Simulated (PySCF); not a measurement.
Ranking problems on computed properties.

Species are written as SMILES; each is one conformer at its optimised geometry, gas phase, non-relativistic unless stated; the electronic structure was computed with PySCF and density fitting.

The conformers computed, where there is a choice (atom-mapped SMILES and torsion angles):
- `[NH2:1][C:2](=[O:3])[CH2:4][CH2:5][F:6]`: N1–C2–C4–C5 180°, C2–C4–C5–F6 180°, H–N1–C2–O3 180°, H–N1–C2–O3 0°
- `[CH3:1][c:2]1[nH:3][cH:4][p:5][c:6]1[CH:7]=[O:8]`: P5–C6–C7–O8 180°
- `[CH3:1][O:2][CH2:3][O:4][C:5](=[O:6])/[CH:7]=[CH:8]/[F:9]`: C1–O2–C3–O4 69°, O2–C3–O4–C5 174°, C3–O4–C5–O6 1°, O4–C5–C7–C8 -179°
- `[F:1][C:2]([F:3])([F:4])[C@:5]12[CH2:6][C@H:7]1[CH2:8]2`: F1–C2–C5–C6 23°
- `[Cl:1][c:2]1[cH:3][cH:4][n:5][n:6]1[CH:7]1[CH2:8][CH2:9]1`: N5–N6–C7–C8 35°
- `[CH3:1][O:2]/[C:3]([F:4])=[CH:5]\[O:6][C:7]([CH3:8])=[O:9]`: C1–O2–C3–F4 44°, C3–C5–O6–C7 48°, C5–O6–C7–C8 -178°
- `[CH3:1][c:2]1[n:3][n:4][c:5]([CH:6]2[CH2:7][CH2:8]2)[o:9]1`: N4–C5–C6–C7 -146°

The conformers of `CO[C@@H]1OC[C@@H](F)C1=O`, `F[C@@H]1CCCC[Si@@H]1F` and `C=C[C@@H]1OCO[C@@H](F)O1` aren't listed.

(1) Rank by dipole moment, highest first (PBE0/def2-SVPD at GFN2-xTB geometries).
A. `Clc1ccnn1C1CC1`
B. `Cc1[nH]cpc1C=O`
C. `FC(F)(F)[C@]12C[C@H]1C2`
D. `COCOC(=O)/C=C/F`
E. `O=C(CCF)N`

(2) Rank by lowest singlet excitation, lowest first (TDDFT PBE0/def2-SVPD at GFN2-xTB geometries).
A. `NC(=O)CCF`
B. `CO/C(F)=C\OC(C)=O`
C. `F[C@@H]1CCCC[Si@@H]1F`
D. `CO[C@@H]1OC[C@@H](F)C1=O`
E. `COCOC(=O)/C=C/F`

(3) Rank by smallest rotational constant, highest first (GFN2-xTB).
A. `Cc1[nH]cpc1C=O`
B. `FC(F)(F)[C@]12C[C@H]1C2`
C. `O(C)COC(/C=C/F)=O`
D. `CC1=NN=C(C2CC2)O1`
E. `CO/C(F)=C\OC(C)=O`

(4) Rank by static isotropic polarisability, highest first (PBE0/def2-SVPD at GFN2-xTB geometries).
A. `COCOC(=O)/C=C/F`
B. `FC(F)(F)[C@]12C[C@H]1C2`
C. `F[C@@H]1CCCC[Si@@H]1F`
D. `CO/C(F)=C\OC(C)=O`
E. `C=C[C@@H]1OCO[C@@H](F)O1`
F. `Clc1ccnn1C1CC1`
G. `NC(=O)CCF`
H. `n1c(C2CC2)oc(n1)C`

(5) By how much do the two ends of that ranking differ?

(6) Rank by electronic spatial extent ⟨r²⟩ about the centre of nuclear charge, highest first (PBE0/def2-SVPD at GFN2-xTB geometries).
A. `Clc1ccnn1C1CC1`
B. `COCOC(=O)/C=C/F`
C. `CC1=NN=C(C2CC2)O1`
D. `CC1=C(C=O)P=CN1`
E. `NC(=O)CCF`

(7) By how much do the two ends of that ranking differ?

(8) Rank by HOMO–LUMO gap, highest first (PBE0/def2-SVPD at GFN2-xTB geometries).
A. `Cc1nnc(C2CC2)o1`
B. `F[C@@H]1CCCC[Si@@H]1F`
C. `FC(F)(F)[C@]12C[C@H]1C2`
D. `CO/C(F)=C\OC(C)=O`

(9) By how much do the two ends of that ranking differ?

Answers

(1) B (4.93 D), E (3.84 D), C (2.61 D), D (1.83 D), A (0.91 D).

(2) D (3.75 eV), E (5.03 eV), B (5.63 eV), A (5.80 eV), C (6.77 eV).

(3) B (1.573 GHz), A (1.048 GHz), D (0.953 GHz), E (0.896 GHz), C (0.564 GHz).

(4) F (93.6 au), H (83.5 au), C (80.3 au), A (75.5 au), D (73.3 au), E (70.6 au), B (56.7 au), G (49.6 au).

(5) By 44.0 au, between `Clc1ccnn1C1CC1` and `NC(=O)CCF`.

(6) B (1840 bohr²), A (1357 bohr²), C (1252 bohr²), D (1065 bohr²), E (704 bohr²).

(7) By 1136 bohr², between `COCOC(=O)/C=C/F` and `NC(=O)CCF`.

(8) C (8.78 eV), B (8.14 eV), A (7.00 eV), D (6.74 eV).

(9) By 2.04 eV, between `FC(F)(F)[C@]12C[C@H]1C2` and `CO/C(F)=C\OC(C)=O`.

Time and hardware: 10 timed runs behind this (TDDFT PBE0/def2-SVPD; inputs of 12 to 18 atoms) took 24 to 65 s of wall time each (median 46 s), on one thread of various Arm Neoverse and Intel Xeon processors (where recorded). Some hosts were shared with other jobs, which can slow a run.
